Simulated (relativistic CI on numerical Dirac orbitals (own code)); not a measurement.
**One change at a time: Es29+**

Base calculation: Dirac-Coulomb-Breit CI, orbitals from a KLI potential per configuration, model QED (radiative potential, 1s self-energy scaled to tabulated hydrogen-like ionisation energies), unscaled Slater integrals.

CI space (outside the closed core [Kr] 4d10 4f14): 5s²5p⁶5d², 5s²5p⁶5d5f, 5s²5p⁵5d³, 5s²5p⁶5d6s, 5s²5p⁶5d5g, 5s5p⁶5d³, 5s²5p⁵5d²5f, 5s²5p⁶5d6p, 5s²5p⁶5f6s, 5s²5p⁵5d²5g, 5s5p⁶5d²5f, 5s²5p⁶6s6p, 5s²5p⁶5d6d, 5s²5p⁶5f5g, 5s²5p⁵5d²6s, 5s5p⁶5d²5g, 5s²5p⁶5d6f, 5s²5p⁶5d7s, 5s²5p⁶5g6p, 5s²5p⁵5d²6p, 5s²5p⁶5f², 5s²5p⁵5f³, 5s²5p⁶6s², 5s²5p⁵5f6s², 5s²5p⁶5g², 5s²5p⁵5f5g², 5p⁶5d⁴, 5p⁵5d⁵, 5p⁵5d⁴5f, 5s²5p⁶5f6p, 5s²5p⁵5f²6p, 5s²5p⁶5g6s, 5s²5p⁵5f5g6s, 5s²5p⁶6p², 5s²5p⁵5f6p². Double excitations out of closed p, d and f shells are left out; levels of such configurations are missing from the list, as are those of other unlisted configurations, and high levels can miss mixing partners. These lack a partner that the ground configuration has and come out too high: 5s²5p⁵5d²5g, 5s5p⁶5d²5f, 5s²5p⁵5d²6s, 5s5p⁶5d²5g, 5s²5p⁵5d²6p.

Variants: (1) P86 correlation estimate; (2) Breit term removed; (3) only the first configuration. Shifts of the energy above 5s²5p⁶5d² ³F2, in cm⁻¹, for the lowest level and the first level of each name with at least 55 % of one term (blank where a level changes its place among those of its configuration and J or its character, or is not in the variant):

| Level | Base | Δ(1) | Δ(2) | Δ(3) |
| --- | --- | --- | --- | --- |
| 5s²5p⁶5d² ³F2 | 0 | 0 | 0 | 0 |
| 5s²5p⁶5d² ³P0 | 47358 | 0 | -54 | +1049 |
| 5s²5p⁶5d² ³F3 | 140169 | -1 | +2359 | -208 |
| 5s²5p⁶5d² ³P1 | 168824 | 0 | +2223 | +1305 |
| 5s²5p⁶5d² ¹G4 | 169417 | +4 | +2562 | +1401 |
| 5s²5p⁶5d² ³F4 | 298033 | +1 | +4743 | +556 |
| 5s²5p⁶5d² ¹S0 | 368795 | -3 | +4455 | -1637 |
| 5s²5p⁵5d³ ³I°7 | 1298078 | +1246 | +7448 |  |

At this charge energies of transitions that change n are usually good to better than 1 %, and those within a shell (Δn = 0) to a few per cent. Terms inside the open d or f shell come out 10 to 20 % too wide with unscaled integrals.

Ionisation energy from the two ground configurations alone: base 860.75 eV; P86 correlation estimate 862.558 eV; Breit term removed 861.416 eV. The NIST ASD value (theoretical) is 861 eV.

LS names give the leading component of a level, which can be under half, so a name can repeat, a term be missing and a line seem to break the LS rules.

Time and hardware: 4 timed runs behind this took 0.08 to 11 s of wall time each, on one thread of Arm Neoverse V1 or Arm Neoverse V2. The hosts were shared with other jobs, which can slow a run.
